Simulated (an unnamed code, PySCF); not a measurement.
B(Cl)2(Et) (C2H5BCl2), SMILES CCB(Cl)Cl. Atoms are numbered in the order given.

```xyz
10

B     -0.0410     0.0401     0.2156
Cl     0.4719     1.1047    -1.0914
Cl    -0.2623     0.7522     1.8159
C     -0.2985    -1.4875    -0.0036
C     -0.0950    -2.0492    -1.4124
H     -1.3265    -1.6863     0.3571
H      0.3385    -2.0193     0.7300
H      0.9380    -1.8933    -1.7602
H     -0.7573    -1.5550    -2.1400
H     -0.3026    -3.1298    -1.4482
```
Charge 0, spin multiplicity 1.

Geometry optimised at B3LYP-D3(BJ)/def2-SVP. One conformer was computed; it need not be the lowest.

Two levels are set side by side: PBE-D3(BJ)/def2-SVP (unnamed code) and B3LYP-D3(BJ)/def2-SVP (unnamed code). Each level has its own optimised geometry; the coordinates shown are those of the second. Frequencies come from the Hessian of PySCF at each geometry. Differences are taken from unrounded values.

| quantity | B3LYP-D3(BJ) |
|---|---|
| mean bond length (Å) | 1.349 |
| bond B1–Cl2 (Å) | 1.762 |
| bond B1–Cl3 (Å) | 1.766 |
| bond B1–C4 (Å) | 1.565 |
| bond C4–C5 (Å) | 1.530 |
| bond C4–H6 (Å) | 1.107 |
| bond C4–H7 (Å) | 1.108 |
| bond C5–H8 (Å) | 1.101 |
| bond C5–H9 (Å) | 1.101 |
| bond C5–H10 (Å) | 1.101 |
| highest harmonic wavenumber (cm⁻¹) | 3118 |
| mean harmonic wavenumber (cm⁻¹) | 1307 |
| zero-point energy (kcal/mol) | 44.86 |

What does PBE-D3(BJ) give, and how far is it from B3LYP-D3(BJ)? (Estimate from the structure and the level; the computed values follow.)


```csv
quantity,PBE-D3(BJ),PBE-D3(BJ) minus B3LYP-D3(BJ)
mean bond length (Å),1.354,0.005
bond B1–Cl2 (Å),1.765,0.003
bond B1–Cl3 (Å),1.768,0.002
bond B1–C4 (Å),1.568,0.004
bond C4–C5 (Å),1.531,0.001
bond C4–H6 (Å),1.115,0.008
bond C4–H7 (Å),1.115,0.008
bond C5–H8 (Å),1.109,0.007
bond C5–H9 (Å),1.109,0.007
bond C5–H10 (Å),1.108,0.007
highest harmonic wavenumber (cm⁻¹),3066,-52
mean harmonic wavenumber (cm⁻¹),1275,-33
zero-point energy (kcal/mol),43.74,-1.12
```

Exact exchange shortens and stiffens bonds; PBE has none. Differences between two approximate levels are no errors against the true value.
